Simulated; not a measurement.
Consider the redistribution: `C[N](C)[Ga]([NH2])[NH2]` + `[NH2][V](=[O])([OH])[OH]` → `C[N](C)[Ga]([NH2])[OH]` + `[NH2][V]([NH2])(=[O])[OH]`.

Program: an electronic-structure code. Geometries: PBE0-D4/def2-TZVP. ΔE: electronic, gas phase. CCSD(T)/CBS adds triple-zeta CCSD(T) − MP2 to the extrapolated MP2 energy (def2 sets, frozen cores). DFT in def2-TZVPP. For Ga, V outer-core shells are correlated without core-valence functions, which leaves a few kJ/mol of doubt a bond. Scalar relativity is left out up to krypton. Each species was taken in one conformer, which may not be the lowest.

```
         level  ΔE (kJ/mol)
          PBE0         -5.3
MP2/def2-TZVPP        -10.3
MP2/def2-QZVPP         -9.6
CCSD/CBS(def2)         -5.8
```

Question: What does CCSD(T)/CBS give? (Best estimate.)

Answer: Computed: -7.0 kJ/mol. The listed levels differ from it by 1.7, -3.3, -2.6, 1.2 kJ/mol.

Largest T1 diagnostic among the species: 0.033, so the coupled-cluster value is less sure than usual.

CCSD(T)/CBS has its own doubt, a few kJ/mol and more with outer-core shells, so smaller differences from it don't rank the levels.

Wall times of runs on species here: PBE0-D4/def2-TZVP vibrational analysis (3 runs), 2.3 to 4.1 min each. They ran on 2 to 4 threads of Intel Xeon Platinum 8259CL (where recorded), plus one NVIDIA H100 GPU for one of the runs. Some shared hosts and GPUs; development build.
